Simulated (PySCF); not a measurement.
Cl₃H₃OSi₂. Atoms are numbered in the order given.

```xyz
9

Si     1.7211     0.8721    -0.2541
Cl     2.8959    -0.8116    -0.0065
O      0.2440     0.4206    -0.8675
Si    -1.1939    -0.2577    -0.4588
Cl    -0.9813    -1.2469     1.3392
Cl    -2.5975     1.2320    -0.2382
H      1.5463     1.5198     1.0664
H      2.3609     1.7599    -1.2478
H     -1.6293    -1.1957    -1.5044
```

Geometry: B3LYP-D3(BJ)/def2-SVP. This is a generated structure with no PubChem entry under its InChIKey; it may be hypothetical. Other conformers were not sampled.

The numbers are results of ωB97X/def2-TZVP run with PySCF, not measurements.

Atomic charges (e):

```
atom  meta-Löwdin    IAO  Mulliken
----  -----------  -----  --------
Si1          0.95   1.08      0.47
Cl2         -0.30  -0.33     -0.23
O3          -0.83  -0.89     -0.39
Si4          1.08   1.20      0.58
Cl5         -0.29  -0.32     -0.20
Cl6         -0.29  -0.31     -0.20
H7          -0.11  -0.15     -0.01
H8          -0.10  -0.14     -0.02
H9          -0.10  -0.14      0.00
```

Problem. Give the Mayer and Wiberg (Löwdin basis) orders of the bonds. (Estimate from the structure and the level; the computed values follow.)

Solution. 
| bond | Mayer | Wiberg |
|---|---|---|
| Si1–Cl2 | 1.18 | 1.83 |
| Si1–O3 | 1.09 | 1.54 |
| O3–Si4 | 1.18 | 1.60 |
| Si4–Cl5 | 1.19 | 1.82 |
| Si4–Cl6 | 1.21 | 1.84 |
| Si1–H7 | 0.95 | 0.95 |
| Si1–H8 | 0.96 | 0.95 |
| Si4–H9 | 0.95 | 0.93 |
